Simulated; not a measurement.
Neutral moscovium, configuration [Rn] 5f14 6d10 7s2 7p3 (a chosen configuration; the ground configuration is not known).

Method: scalar-relativistic Kohn-Sham, SCAN, spin-polarised, spherical densities, finite nucleus; open shells are filled with parallel spins first (spin-orbit coupling, left out, can overturn this in heavy ions); meta-GGA in the generalised Kohn-Sham scheme; Fermi nuclear charge, rms radius 6.1 fm (estimated from 0.836 A^(1/3) + 0.57 fm); computed with a radial shooting solver on a logarithmic mesh with Libxc functionals.

Energy parts (Ry):
part                        energy
total                 -100868.4454
kinetic                136899.0280
electron-nucleus      -271841.3684
Hartree                 35512.3657
exchange-correlation    -1438.4707

Orbitals (lengths in bohr, moments of r in powers of bohr; <r^-3> diverges for s and p1/2):
orbital,occ.,eigenvalue (Ry),<r^2>,<r^-3>,<r^4>
1s up,1,-15217.72,0.0001275,-,5.219e-08
1s down,1,-15217.72,0.0001275,-,5.219e-08
2s up,1,-3144.596,0.001845,-,6.214e-06
2s down,1,-3144.595,0.001845,-,6.214e-06
2p up,3,-2313.517,0.001988,132500,8.051e-06
2p down,3,-2313.516,0.001988,132500,8.051e-06
3s up,1,-850.2249,0.01208,-,0.0002229
3s down,1,-850.2230,0.01208,-,0.0002229
3p up,3,-629.0030,0.01490,35340,0.0003484
3p down,3,-629.0013,0.01490,35340,0.0003484
3d up,5,-502.0088,0.01283,2962,0.0002852
3d down,5,-502.0073,0.01283,2962,0.0002852
4s up,1,-247.2895,0.05395,-,0.004144
4s down,1,-247.2879,0.05395,-,0.004145
4p up,3,-175.7540,0.06961,10390,0.006992
4p down,3,-175.7529,0.06961,10390,0.006992
4d up,5,-127.2979,0.07534,825.2,0.008562
4d down,5,-127.2964,0.07534,825.2,0.008562
4f up,7,-83.44109,0.06772,193.3,0.007665
4f down,7,-83.43928,0.06772,193.3,0.007665
5s down,1,-66.21760,0.2067,-,0.05901
5s up,1,-66.21684,0.2067,-,0.05898
5p down,3,-42.36187,0.2802,3010,0.1097
5p up,3,-42.35634,0.2801,3011,0.1097
5d down,5,-24.47305,0.3562,215.0,0.1843
5d up,5,-24.46818,0.3561,215.0,0.1841
6s down,1,-12.89900,0.8359,-,0.9729
6s up,1,-12.87711,0.8316,-,0.9607
5f up,7,-8.24917,0.4965,38.31,0.4002
5f down,7,-8.24671,0.4968,38.32,0.4015
6p down,3,-6.33869,1.307,627.0,2.436
6p up,3,-6.29383,1.302,631.6,2.425
6d down,5,-1.60449,2.418,29.70,9.372
6d up,5,-1.59687,2.514,28.85,10.50
7s up,1,-1.38532,5.069,-,39.43
7s down,1,-1.29958,4.663,-,32.41
7p up,3,-0.38412,11.56,51.97,216.2

The highest occupied level is 7p up at -5.226 eV. Summed over all electrons, <r^2> = 93.67 bohr^2, which gives a Langevin (diamagnetic) susceptibility term of -74.2 x 10^-6 cm^3/mol. The electron density at the nucleus is 5.382e+07 e/bohr^3 (large components only). The spin density at the nucleus is -323.0 e/bohr^3 (1s -4.3, 2s 1.7, 3s 3.6, 4s 4.9, 5s 19.1, 6s 68.7, 7s -416.7).

Cost: the calculation behind this took 0.47 s of wall time on one thread (processor not recorded).
